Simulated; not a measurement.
Cf I, configuration [Rn] 5f10 7s2. All-electron calculation, scalar-relativistic Kohn-Sham, r2SCAN, spin-polarised, spherical densities, finite nucleus; open shells are filled with parallel spins first (spin-orbit coupling, left out, can overturn this in heavy ions); meta-GGA in the generalised Kohn-Sham scheme; Fermi nuclear charge, rms radius 5.84 fm (estimated from 0.836 A^(1/3) + 0.57 fm). Program: a radial shooting solver on a logarithmic mesh with Libxc functionals.

Normalised radial functions P(r) = r R(r), r in bohr:

r          7s down
0.0007058   0.0182
0.0009797   0.0222
0.001349    0.0265
0.001858    0.0310
0.002579    0.0352
0.003552    0.0382
0.004892    0.0386
0.006791    0.0344
0.009352    0.0235
0.01288     0.0044
0.01788    -0.0222
0.02462    -0.0475
0.03418    -0.0569
0.04707    -0.0324
0.06481     0.0257
0.08998     0.0775
0.1239      0.0515
0.1706     -0.0542
0.2369     -0.1082
0.3262      0.0110
0.4492      0.1526
0.6236      0.0565
0.8588     -0.1838
1.183      -0.2234
1.642       0.0405
2.261       0.3680
3.114       0.5479
4.322       0.5014
5.952       0.3032
8.197       0.1135
11.38       0.0228

7s down: eigenvalue -3.952 eV, 6 radial nodes at r = 0.0137, 0.0570, 0.147, 0.320, 0.673, 1.58 bohr, <r> = 4.07 bohr, 90 % of the charge inside 6.03 bohr.

Time and hardware: the calculation behind this took 0.73 s on one thread (processor not recorded).
